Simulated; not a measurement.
Reactions of `[SiH3][CH2][AlH][SiH2]Cl`.

Calculated with an electronic-structure code (gas phase, PBE0-D4/def2-TZVP geometries, no zero-point term in ΔE). CCSD(T)/CBS is the MP2 limit (def2-TZVPP, def2-QZVPP) plus CCSD(T) − MP2 in def2-TZVPP, frozen cores. This one scheme is used for every species, atoms too. Open shells (•) are unrestricted, without spin–orbit coupling. Spin–orbit coupling would lower the free atoms: a little for Al, C, Cl, Si. def2 core potentials past Kr. For In, Se outer-core shells are correlated without core-valence functions, so the limit isn't a true one: a few kJ/mol of doubt a bond, and 10 to 20 or more in all where bonds break to atoms. Scalar relativity is left out up to krypton. One conformer a species, not always the lowest. Close contacts that the SMILES don't draw, and that count in the energies: Cl···Al 2.50 Å in `[SiH3][CH2][AlH][SiH2]Cl`.

```csv
reaction,CCSD/CBS(def2) (kJ/mol),HF/CBS(def2) (kJ/mol),MP2/CBS(def2) (kJ/mol)
`[SiH3][CH2][AlH][SiH2]Cl` + `OC(O)=[Se]` → `OC(=[Se])O[SiH3]` + `[CH3][AlH][SiH2]Cl`,-82,-108,-77
`[SiH3][CH2][AlH][SiH2]Cl` + HCl → dichlorosilane + `[AlH2][CH2][SiH3]`,-100,-137,-104
`[SiH3][CH2][AlH][SiH2]Cl` + NH₃ → `[AlH2][SiH2]Cl` + `NC[SiH3]`,108,71,124
`[SiH3][CH2][AlH][SiH2]Cl` + `CC[SiH2]O` → `CC[SiH2]O[SiH3]` + `[CH3][AlH][SiH2]Cl`,-105,-146,-96
`[SiH3][CH2][AlH][SiH2]Cl` + acetaldehyde → `O=CC[SiH3]` + `[CH3][AlH][SiH2]Cl`,10,-9,17
`[SiH3][CH2][AlH][SiH2]Cl` + `[SiH3]S` → `[SiH3][CH2][AlH][S][SiH3]` + `[SiH3]Cl`,-135,-156,-142
`[SiH3][CH2][AlH][SiH2]Cl` + `[SiH3]O[SiH2]O[SiH3]` → `[SiH3][CH2][AlH][SiH3]` + `[SiH3]O[SiH](Cl)O[SiH3]`,-28,-44,-22
`[SiH3][CH2][AlH][SiH2]Cl` + CH₄ → `[CH3][AlH][SiH2]Cl` + `C[SiH3]`,10,-15,20
`[SiH3][CH2][AlH][SiH2]Cl` → Al• + C• + Cl• + 8 H• + 2 Si•,3970,3055,4019
`[SiH3][CH2][AlH][SiH2]Cl` + `[InH3]` → `[SiH3][CH2][InH2]` + `[AlH2][SiH2]Cl`,12,-2,15
```

Give the CCSD(T)/CBS values in the same order. (An estimate is asked.)

The calculation gave: -76, -94, 115, -97, 14, -132, -25, 16, 4016, 16 kJ/mol.

Largest T1 diagnostic: 0.018, for Al•.

Wall times of runs on species here (2 to 15 atoms): PBE0-D4/def2-TZVPP single point (24 runs), 0.2 to 9.6 s each on 2 to 4 threads, plus one NVIDIA H100 GPU for 2 of the runs; PBE0-D4/def2-TZVP vibrational analysis (19 runs), 1.5 s to 5.8 min each on 2 to 4 threads. They ran on various AMD EPYC, Arm Neoverse and Intel Xeon processors (where recorded). Some hosts and some GPUs were shared, so the times are rough. The program was a development build.
